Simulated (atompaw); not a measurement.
**Building the PAW (atompaw) potential for Hg (LDA (PW92), scalar-relativistic).**

atompaw 4.2.0.5 was run on this input:

```
Hg 80
LDA-PW scalarrelativistic loggrid 2001 logderivrange -11 5 401
6 6 5 4 0 0
6 1 0
0 0 0
c
c
c
c
v
v
c
c
c
v
v
c
c
v
v
3
1.90 1.80 1.80 1.05
n
n
y
-0.2
n
y
-6.1
n
custom polynom2 7 10 vanderbiltortho sinc
4 -0.5 ultrasoft
1.55
1.90
1.50
0.55
1.90
1.90
1.05
1.05
PWSCFOUT
UPFDX 0.0125d0 UPFXMIN -7.d0 UPFZMESH 80.d0
END
```

Command:

```bash
atompaw < Hg.input > Hg.log
```

The program printed (summary file):

```
[... start of the log left out ...]
         rc =    1.9031772093148120
        irc =         1457
   rc_shape =    1.8013652190821421
    rc_vloc =    1.8013652190821421
    rc_core =    1.0538837251267776
   Vloc: Non norm-conserving form with l= 4;e=  -5.0000E-01
   Projector type: improved polynomial pseudization + Vanderbilt ortho.
   Sinc^2 compensation charge shape zeroed at   1.8014E+00

 Number of basis functions     8
 No.   n  nodes  l      Energy         Cp coeff         Occ
  1    5    4    0   -0.8713915E+01 -0.1926322E+01  0.2000000E+01
  2    6    5    0   -0.5239185E+00  0.7061676E+01  0.2000000E+01
  3    5    3    1   -0.4906808E+01 -0.9144297E+00  0.6000000E+01
  4    6    4    1   -0.8699006E-01 -0.2130082E-03  0.0000000E+00
  5    5    2    2   -0.7400618E+00 -0.1548998E+03  0.1000000E+02
  6  999    3    2   -0.2000000E+00 -0.1920444E+02  0.0000000E+00
  7    4    0    3   -0.7079758E+01  0.3957789E+01  0.1400000E+02
  8  999    1    3   -0.6100000E+01  0.1670253E+03  0.0000000E+00

 Eigenvalues of overlap operator (in the basis of projectors):
    1       -1.44117385E-02
    2        4.03113584E-01
    3        1.09356937E+00
    4        2.97151993E+00
    5        9.62985595E+00
    6        1.78703956E+02
    7        7.60739611E+02
    8        4.11246125E+03

The overlap operator has at least one negative eigenvalue!
It might be not positive definite...
Program is stopping.
This probably means that your projectors are too similar
or that your PAW basis is incomplete.
Advice: try to change your input parameters (f.i. : reference energies).
```

The run stopped because the overlap operator built from these waves and projectors is not positive definite.

The run took about 6.3 s on one core of a shared server CPU.
